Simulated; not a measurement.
Values are calculated unless marked as measured or tabulated.
Q: Species: Lr LXXVI. Configuration: [Ar] 3d10. Level of theory: Dirac Kohn-Sham, PBE, spin-unpolarised, spherical densities, finite nucleus; Fermi nuclear charge, rms radius 5.95 fm (estimated from 0.836 A^(1/3) + 0.57 fm) (a radial shooting solver on a logarithmic mesh with Libxc functionals). Some entries of the table are withheld. Estimate them.

orbital  occ.  eigenvalue (hartree)  r(max) (bohr)
1s1/2       2             -5832.857       0.006495
2s1/2       2                   (1)        0.04039
2p1/2       2             -1264.284            (2)
2p3/2       4             -1011.597            (3)
3s1/2       2             -471.8070         0.1139
3p1/2       2             -457.5148         0.1043
3p3/2       4             -394.6825         0.1240
3d3/2       4                   (4)            (5)
3d5/2       6                   (6)            (7)

A: 
(1) 2s1/2 eigenvalue (hartree): -1295.916
(2) 2p1/2 r(max) (bohr): 0.02766
(3) 2p3/2 r(max) (bohr): 0.03810
(4) 3d3/2 eigenvalue (hartree): -373.3222
(5) 3d3/2 r(max) (bohr): 0.09403
(6) 3d5/2 eigenvalue (hartree): -361.2541
(7) 3d5/2 r(max) (bohr): 0.09903

The run behind this took 0.07 s (wall time) on one thread (processor not recorded).
